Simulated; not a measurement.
Reactions of `[SiH3]NBS`.

Isolated molecules relaxed with PBE0-D4/def2-TZVP; ΔE leaves out vibrations. CBS: MP2 limit from def2 TZ/QZ plus the TZ coupled-cluster correction, frozen cores. This one scheme is used for every species, atoms too. Functionals use def2-TZVPP. No spin–orbit coupling; open shells (•) take unrestricted orbitals. Spin–orbit coupling would lower the free atoms: a little for B, S, Si. def2 core potentials past Kr. For Sn outer-core shells are correlated without core-valence functions, so the limit isn't a true one: a few kJ/mol of doubt a bond, and 10 to 20 or more in all where bonds break to atoms. Each species was taken in one conformer, which may not be the lowest.

| reaction | CCSD(T)/CBS(def2) (kJ/mol) |
| --- | --- |
| `[SiH3]NBS` + `[F][Sn]([F])([F])[SH]` → `FBN[SiH3]` + `[F][Sn]([F])([SH])[SH]` | ? |
| `[SiH3]NBS` + SiH₄ → `[SiH3]BN[SiH3]` + H₂S | 92 |
| `[SiH3]NBS` + `CSS` → `[SiH3]SS` + `CNBS` | ? |
| `[SiH3]NBS` + H₂S → `SBS` + `N[SiH3]` | 39 |
| `[SiH3]NBS` + `BN` → `BNBN[SiH3]` + H₂S | 0 |
| `[SiH3]NBS` + `B[SiH2][SiH2][SiH3]` → `[SiH3][SiH2]BS` + `B[SiH2]N[SiH3]` | 80 |
| `[SiH3]NBS` + `CCC(C)C(C)C` → `CCBN[SiH3]` + `CC(C)C(C)S` | 78 |
| `[SiH3]NBS` + PH₃ → `PBS` + `N[SiH3]` | ? |
| `[SiH3]NBS` + `C=C(F)BC` → `C=C(F)BS` + `CBN[SiH3]` | -20 |
| `[SiH3]NBS` → B• + 6 H• + N• + S• + Si• | 3376 |

(1) Fill in the missing values. (An estimate is asked.)

Largest T1 diagnostic: 0.016, for `PBS`.

Answers

(1) The program gave: `[SiH3]NBS` + `[F][Sn]([F])([F])[SH]` → `FBN[SiH3]` + `[F][Sn]([F])([SH])[SH]`: -87.9 kJ/mol; `[SiH3]NBS` + `CSS` → `[SiH3]SS` + `CNBS`: +22.3 kJ/mol; `[SiH3]NBS` + PH₃ → `PBS` + `N[SiH3]`: +92.5 kJ/mol.

Wall-clock times of runs on species here (3 to 23 atoms): PBE0-D4/def2-TZVPP single point (25 runs), 0.25 to 12 s each on 2 to 4 threads, plus one NVIDIA H100 GPU for 2 of the runs; PBE0-D4/def2-TZVP vibrational analysis (19 runs), 2.9 s to 2.9 min each on 2 to 4 threads. They ran on various AMD EPYC, Arm Neoverse and Intel Xeon processors (where recorded). Some hosts and some GPUs were shared, and the program was a development build.
